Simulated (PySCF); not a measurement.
**Do core-level shifts follow atomic charges?**

Ge(vinyl)(OMe)3, C5H12GeO3.
Bonds: Ge1–C2, Ge1–O7, Ge1–O12, Ge1–O17, C2–C3, O7–C8, O12–C13, O17–C18. Hydrogens: H4 on C2; H5, H6 on C3; H9, H10, H11 on C8; H14, H15, H16 on C13; H19, H20, H21 on C18.

Binding energies: delta-SCF UKS SCAN, pcX-2 on the ionised atom, pcseg-1 elsewhere, spin-free X2C (PySCF). Charges: PBE0/pcSseg-1 (pcSseg-2 on Ge) ground-state density, for the ionised atom.

```
atom                   environment  C 1s (eV)  Mulliken (e)  IAO (e)  Hirshfeld (e)  ESP (e)
  C2  carbon bonded to C, Ge and H     290.43        -0.364   -0.436         -0.133   -0.364
  C3    carbon bonded to C and 2 H     290.64        -0.104   -0.247         -0.065   -0.272
  C8    carbon bonded to O and 3 H     291.93        -0.017   -0.192         -0.044   -0.215
```

Question: Give the correlation coefficient and slope of binding energy on charge for each scheme.

Answer: ESP: r = 0.86, slope 9.3 eV per e; Mulliken: r = 0.78, slope 3.5 eV per e; Hirshfeld: r = 0.77, slope 13.5 eV per e; IAO: r = 0.77, slope 4.9 eV per e. ESP charges have the highest r, on only 3 points.

Question: The point-charge model writes a binding energy as kq + V + constant, with V the potential of the other atoms' charges at the site. What does it give with the Hirshfeld charges?

Answer: V = Σ 14.40 eV Å × q/r over all other atoms: +2.14 eV at C2, +0.91 eV at C3, +0.12 eV at C8. Fitting binding energy − V to q gives k = 35.2 eV per e and leaves an rms residual of 0.57 eV, against 0.43 eV for the fit on q alone. The model has no term for differences in relaxation between sites.

One conformer (not necessarily the lowest) at the PBE0-D3(BJ)/def2-SVP geometry, without solvent, vibrations or thermal averaging.

Time and hardware: of two timed runs behind this (inputs of 21 atoms), the shorter needed 99 s of wall time and the longer 1.7 min, on 2 threads of Intel Xeon Platinum 8259CL. Of these: PBE0/pcSseg-1 Ge:pcSseg-2 NMR shielding, 99 s. The hosts were shared with other jobs, which can slow a run.
